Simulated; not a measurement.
A geometry optimisation was started from the structure below. [ZrBr3]+ (intended: SMILES [Br][Zr+]([Br])[Br]), bond Zr1-Br4 stretched by 1.4 A.

```xyz
4

Zr    -0.6819     0.5455     0.7442
Br    -1.8874    -1.2594    -0.4549
Br    -0.1873     1.9462    -1.2393
Br     2.7565    -1.2324     0.9499
```
Charge +1, spin multiplicity 1.

Level of theory: PBE0-D3(BJ)/def2-TZVP with def2 ECPs, restricted as run.

After 9 energy evaluations the energy has fallen by 4.32 eV and the intended bonds are there. Against the start: Newly counted as bonds: Zr1–Br4 (3.88 → 2.40 Å). The end point (C3v): minimum.

Final geometry:
Distances (Å): Zr1–Br2 2.403, Zr1–Br3 2.403, Zr1–Br4 2.403; angles (°): Br2–Zr1–Br3 108.8, Br2–Zr1–Br4 108.8, Br3–Zr1–Br4 108.8.

Bonds are judged by distance (1.2 times the sum of covalent radii, 1.32 for bridging hydrogen, 1.5 where pieces are held stiffly; atoms across a flat four-ring of two O, N, S or halogen bridges, and doubly bridged s-block atoms, are not joined).
